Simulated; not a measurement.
Reactions of `C[C@@H]1CCC[C@H](C)C1`.

Calculated with an electronic-structure code (gas phase, PBE0-D4/def2-TZVP geometries, no zero-point term in ΔE). CCSD(T)/CBS is the MP2 limit (def2-TZVPP, def2-QZVPP) plus CCSD(T) − MP2 in def2-TZVPP, frozen cores. This one scheme is used for every species, atoms too. Functionals use def2-TZVPP. No spin–orbit coupling; open shells (•) take unrestricted orbitals. Spin–orbit coupling would lower the free atoms: a little for C. Each species was taken in one conformer, which may not be the lowest.

| reaction | PBE0-D4 (kJ/mol) | CCSD(T)/CBS(def2) (kJ/mol) |
| --- | --- | --- |
| `C[C@@H]1CCC[C@H](C)C1` → `C[C@H]1CC[C@@H](C)CC1` | 7 | 7 |
| `C[C@@H]1CCC[C@H](C)C1` → 8 C• + 16 H• | 9954 | 9860 |
| `C[C@@H]1CCC[C@H](C)C1` → `C[C@H]1CC[C@H](C)CC1` | 0 | 0 |
| `C[C@@H]1CCC[C@H](C)C1` → `C=CCCCCCC` | 119 | 108 |
| `C[C@@H]1CCC[C@H](C)C1` → `C[C@@H]1CCCC[C@@H]1C` | 11 | 11 |
| `C[C@@H]1CCC[C@H](C)C1` → `CC1CCCCC1` + `[CH2]` (triplet) | 439 | 445 |
| `C[C@@H]1CCC[C@H](C)C1` → `C=C(C)C(CC)CC` | 97 | 86 |
| `C[C@@H]1CCC[C@H](C)C1` → `CC[C@@H]1CCC[C@H]1C` | 27 | 28 |
| `C[C@@H]1CCC[C@H](C)C1` → `C=C(C)CC(C)(C)C` | 97 | 82 |
| `C[C@@H]1CCC[C@H](C)C1` → `CC1(C)CCCCC1` | 5 | 3 |

Largest T1 diagnostic: 0.011, for `[CH2]` (triplet).

Wall times of runs on species here (3 to 24 atoms): PBE0-D4/def2-TZVP vibrational analysis, 1.9 s on 2 threads; CCSD(T)/def2-TZVPP single point (11 runs), 1 to 70 s each on 2 to 5 threads, plus one NVIDIA H100 GPU for 10 of the runs. The processor was AMD EPYC 7R13. The hosts and some GPUs were shared with other jobs. The program was a development build.
